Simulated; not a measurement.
Born–Oppenheimer molecular dynamics of CH₇BClN (11 atoms, charge 0, multiplicity 1). It starts at the highest image of a converged band. Of that band: The profile has 2 maxima (images 1, 4) with wells between them (image 2): this band takes more than one step, which may be the mechanism or a detour left from its start path. Neighbouring images differ by up to 1.7 eV, so the band resolves the path poorly. A vibrational analysis at the climbing image gives one clearly imaginary mode, 1224i cm⁻¹: a first-order saddle point.

The calculation used an electronic-structure code, RKS PBE/6-31G*.

* ensemble: NVE (velocity Verlet)
* time step: 0.5 fs
* steps asked: 141
* starting velocities drawn for: 300 K
* seed: 9790

First frame:

```xyz
11
Properties=species:S:1:pos:R:3
B -0.117 -0.448 0.123
H -0.749 0.693 0.635
H 1.042 -0.126 0.171
Cl -0.853 -0.669 -1.535
N -0.523 -1.452 1.226
H -1.404 -1.936 1.032
C 0.479 -2.304 1.867
H 0.857 -3.093 1.187
H 1.335 -1.684 2.176
H 0.061 -2.784 2.768
H -0.824 -0.038 1.281
```

(1) What does the run give?

(2) What happens to the structure?

(3) How do temperature and energy run in time?

Results:

(1) The run went to its last step.

```yaml
steps_done: 141
time_covered: 70.5 fs
mean_temperature_over_the_second_half: 846 K
spread_of_the_potential_energy_over_the_second_half: 24.3 meV per atom
mean_potential_energy_of_the_second_half_above_the_start: -57.7 meV per atom
```

The conserved energy stayed within 0.44 meV per atom of its start (net change 0.19 meV per atom), so the integration is sound. The kinetic energy rose, since the run started high on the potential surface and went downhill. A run of 0.07 ps of so small a system gives no equilibrium averages. The orbitals stay closed-shell, which can raise the energy where a bond breaks towards radicals; this wasn't checked here.

(2) Between its relaxed ends the band would form H2–H11 and break B1–H2, N5–H11. These pairs go: H2–H11 0.98 → 1.82 Å, B1–H2 1.40 → 1.16 Å, N5–H11 1.45 → 1.09 Å. In the last frame they stand as before the step (other bonds may differ from the relaxed reactants and products). Also parted: B1–H11 1.42 → 1.82 Å. It ends as one piece, CH7BClN. Pairs count as bonded within 1.25 times the sum of covalent radii (0.12 Å more for H–H). This is one draw of velocities; another would differ in detail.

(3) 
```tsv
time (fs)	T (K)	potential energy less start (eV)	conserved less start (meV/atom)
0	300	0.000	0.00
3.5	151	0.176	0.23
7	227	0.087	0.23
10.5	677	-0.436	0.16
14	1333	-1.203	-0.05
17.5	1048	-0.869	0.14
21	844	-0.632	0.06
24.5	868	-0.657	0.32
28	985	-0.797	0.00
31.5	734	-0.504	0.00
35	415	-0.130	0.34
38.5	461	-0.187	0.08
42	688	-0.452	-0.08
45.5	832	-0.620	-0.11
49	729	-0.498	0.12
52.5	966	-0.777	-0.21
56	883	-0.678	0.02
59.5	999	-0.813	0.01
63	1198	-1.046	-0.10
66.5	1200	-1.048	-0.12
70	632	-0.384	0.18
```

Time of the run: 5.4 min on 1 thread of Arm Neoverse V2, with other jobs on the host, peak memory 0.12 GiB.
